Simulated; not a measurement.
The same path of CH₆Al₂O (10 atoms, charge 0, multiplicity 1) was run twice with different band settings. The coordinate that changes most is the dihedral O3–Al2–Al4–H10.

Theory: RKS B3LYP/6-31G* in the program.

Relaxed end points:

```xyz
10
Properties=species:S:1:pos:R:3
C -1.170 -0.254 -1.364
Al 0.220 -0.332 0.037
O 1.135 -1.786 0.231
Al 0.916 1.484 1.748
H -2.055 -0.836 -1.066
H -1.511 0.770 -1.560
H -0.820 -0.673 -2.317
H 0.993 -2.552 -0.340
H 0.225 1.625 3.185
H 2.067 2.555 1.446
```

```xyz
10
Properties=species:S:1:pos:R:3
C -1.168 -0.251 -1.368
Al 0.200 -0.338 0.055
O 1.075 -1.811 0.285
Al 0.945 1.497 1.724
H -1.953 -1.005 -1.214
H -1.662 0.727 -1.418
H -0.729 -0.446 -2.356
H 0.912 -2.591 -0.261
H 2.116 2.537 1.393
H 0.265 1.682 3.161
```

Common settings: movable images 5; climbing image yes; spring 5.0 eV/Å²; optimiser quadratic models (default); force threshold 0.03 eV/Å; end points relaxed.

| run | start path | iteration limit |
| --- | --- | --- |
| 1 | through a guess of the saddle point | 43 |
| 2 | straight line | 41 |

Task: What does each run give, and how far can it be trusted?

Result: Run 1: converged after 25 iterations, highest image 0.051 eV above the first end. A vibrational analysis at the climbing image gives one clearly imaginary mode, 89i cm⁻¹: a first-order saddle point.
Run 2: converged after 5 iterations, highest image 0.053 eV above the first end. Another band between the same ends (5 images) ends at a top of the same energy, where a vibrational analysis finds 1 clearly imaginary mode.

Wall-clock times: B3LYP/6-31G* relaxation (2 runs, 10 atoms), 3 to 3.8 min each; B3LYP/6-31G* vibrational analysis, 5.7 min; B3LYP/6-31G* path search (2 runs, 10 atoms), 4.1 to 16 min each. They ran on one thread of Intel Xeon at 2.5 GHz (Skylake/Cascade Lake). This isn't a like-for-like benchmark. The hosts were shared, so the times are rough. The program was a development build.
